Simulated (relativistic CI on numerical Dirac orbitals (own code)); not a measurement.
## Level scheme of Np44+

These numbers are calculated, not measured: Dirac-Coulomb-Breit CI, orbitals from a KLI potential per configuration, model QED, unscaled Slater integrals (own radial code, finite nucleus).

CI space (outside the closed core [Ar] 3d10): 4s²4p⁶4d¹⁰4f³, 4s²4p⁶4d⁹4f⁴, 4s²4p⁶4d¹⁰4f²5s, 4s²4p⁵4d¹⁰4f⁴, 4s²4p⁶4d¹⁰4f²5p, 4s²4p⁶4d¹⁰4f5s², 4s4p⁶4d¹⁰4f⁴, 4s²4p⁶4d¹⁰4f5s5p, 4s²4p⁶4d¹⁰4f²5d, 4s²4p⁶4d⁹4f³5s, 4s²4p⁶4d⁹4f²5s², 4s²4p⁶4d¹⁰4f²6s, 4s4p⁶4d¹⁰4f²5s². Levels of other configurations are missing.

The lowest level is 4s²4p⁶4d¹⁰4f³ ⁴I°9/2, with 64 % of that term; Hund's rules for 4s²4p⁶4d¹⁰4f³ give ⁴I° with J = 9/2, in agreement.

```csv
No.,Configuration,Term,J,E (cm⁻¹),%,Next component (%)
1,4s²4p⁶4d¹⁰4f³,⁴I°,9/2,0,64,30 ²H°
2,4s²4p⁶4d¹⁰4f³,²D°,3/2,62157,41,38 ⁴F°
3,4s²4p⁶4d¹⁰4f³,⁴G°,5/2,100305,46,31 ²F°
4,4s²4p⁶4d¹⁰4f³,⁴I°,11/2,108887,88,11 ²H°
5,4s²4p⁶4d¹⁰4f³,²G°,9/2,142635,35,27 ⁴I°
6,4s²4p⁶4d¹⁰4f³,⁴I°,13/2,159344,46,46 ²K°
7,4s²4p⁶4d¹⁰4f³,⁴F°,5/2,165034,64,17 ²D°
8,4s²4p⁶4d¹⁰4f³,⁴S°,3/2,167351,40,30 ⁴F°
9,4s²4p⁶4d¹⁰4f³,²G°,7/2,167949,54,27 ⁴F°
10,4s²4p⁶4d¹⁰4f³,²K°,15/2,189295,44,36 ²L°
11,4s²4p⁶4d¹⁰4f³,⁴G°,7/2,194398,63,22 ⁴F°
12,4s²4p⁶4d¹⁰4f³,⁴D°,1/2,215582,60,40 ²P°
13,4s²4p⁶4d¹⁰4f³,²H°,11/2,216609,41,40 ²I°
14,4s²4p⁶4d¹⁰4f³,⁴D°,3/2,216918,43,35 ²D°
15,4s²4p⁶4d¹⁰4f³,⁴D°,5/2,217190,39,33 ²D°
16,4s²4p⁶4d¹⁰4f³,²H°,9/2,232166,31,27 ⁴G°
17,4s²4p⁶4d¹⁰4f³,⁴I°,13/2,247608,54,42 ²K°
18,4s²4p⁶4d¹⁰4f³,²H°,9/2,277204,40,27 ⁴F°
19,4s²4p⁶4d¹⁰4f³,⁴I°,15/2,282926,52,47 ²L°
20,4s²4p⁶4d¹⁰4f³,⁴F°,7/2,284440,48,41 ²G°
21,4s²4p⁶4d¹⁰4f³,²H°,11/2,286865,73,10 ⁴G°
22,4s²4p⁶4d¹⁰4f³,⁴S°,3/2,296961,35,32 ²D°
23,4s²4p⁶4d¹⁰4f³,²D°,5/2,314227,71,19 ⁴F°
24,4s²4p⁶4d¹⁰4f³,⁴D°,7/2,317071,69,17 ²F°
25,4s²4p⁶4d¹⁰4f³,²H°,9/2,320201,46,33 ⁴G°
26,4s²4p⁶4d¹⁰4f³,⁴G°,11/2,329025,42,35 ²I°
27,4s²4p⁶4d¹⁰4f³,²P°,1/2,331290,60,40 ⁴D°
28,4s²4p⁶4d¹⁰4f³,²I°,13/2,337328,88,12 ²K°
29,4s²4p⁶4d¹⁰4f³,²L°,17/2,344412,100,
30,4s²4p⁶4d¹⁰4f³,²D°,3/2,348820,47,38 ⁴D°
31,4s²4p⁶4d¹⁰4f³,²F°,5/2,361952,50,31 ⁴D°
32,4s²4p⁶4d¹⁰4f³,²G°,9/2,392670,74,10 ⁴F°
33,4s²4p⁶4d¹⁰4f³,²G°,7/2,395645,42,41 ²F°
34,4s²4p⁶4d¹⁰4f³,²K°,15/2,396550,54,28 ⁴I°
35,4s²4p⁶4d¹⁰4f³,²F°,7/2,415423,57,31 ²G°
36,4s²4p⁶4d¹⁰4f³,²G°,9/2,428805,58,26 ²H°
37,4s²4p⁶4d¹⁰4f³,²H°,11/2,444682,53,29 ⁴G°
38,4s²4p⁶4d¹⁰4f³,²D°,3/2,444932,46,37 ²P°
39,4s²4p⁶4d¹⁰4f³,²D°,5/2,461564,55,28 ²F°
40,4s²4p⁶4d¹⁰4f³,²F°,5/2,551290,87,8 ²D°
41,4s²4p⁶4d¹⁰4f³,²F°,7/2,562799,69,20 ²G°
42,4d⁹4f⁴(3H),⁴H,9/2,2418988,21,17 ⁶I
43,4d⁹4f⁴(5I),⁶H,7/2,2430902,21,21 ⁴H
44,4d⁹4f⁴(5I),⁶H,5/2,2453169,29,21 ⁶G
45,4d⁹4f⁴(3H),⁴I,11/2,2453908,20,16 ⁶K
```

Energies count from the lowest computed level; ° marks odd parity. Percentages are summed over parent terms; the parents shown are those of the largest component, closed shells are left out there.

The mean weight of the leading LS term, summed over parents, in these 45 levels is 52 %, and that of the leading jj configuration (from the same eigenvectors) 88 %, so the LS labels are nominal.

At this charge energies of transitions that change n are usually good to better than 1 %, and those within a shell (Δn = 0) to a few per cent.

LS names give the leading component of a level, which can be under half, so a name can repeat, a term be missing and a line seem to break the LS rules.

Run time: the calculation behind this took 1.5 s (wall time) on one thread (processor not recorded).
